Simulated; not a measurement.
Correlation energies from several functionals, in hartree. Species: Cr12+ [Ne] 3s2; Ga3+ [Ar] 3d10; Th4+ [Rn]; Am [Rn] 5f7 7s2. Calculated with a radial shooting solver on a logarithmic mesh with Libxc functionals: non-relativistic Kohn-Sham, exchange-only PBE, spin-polarised, spherical densities, point nucleus. Every spin shell is full or empty, so the densities are truly spherical. Functionals are evaluated on that one density, not self-consistently.

functional     Cr12+     Ga3+     Th4+       Am
PW92         -1.2023  -2.6234  -9.2438  -10.013
PZ           -1.2021  -2.6193  -9.2553  -10.017
Wigner      -0.65152  -1.5076  -4.6797  -5.0405
P86         -0.59922  -1.5669  -6.1291  -6.6993
OP (B88)    -0.55175  -1.3557  -4.6802  -5.0614
revTPSS     -0.49220  -1.4064  -5.4922  -6.0149
r2SCAN      -0.49638  -1.3910  -5.4977  -6.0504
B95         -0.65470  -1.6694  -6.8350  -7.4524
Tao-Mo      -0.43975  -1.3219  -5.3371  -5.8520

Cost: 4 timed runs behind this took 0.15 to 0.49 s of wall time each, on one thread (processor not recorded).
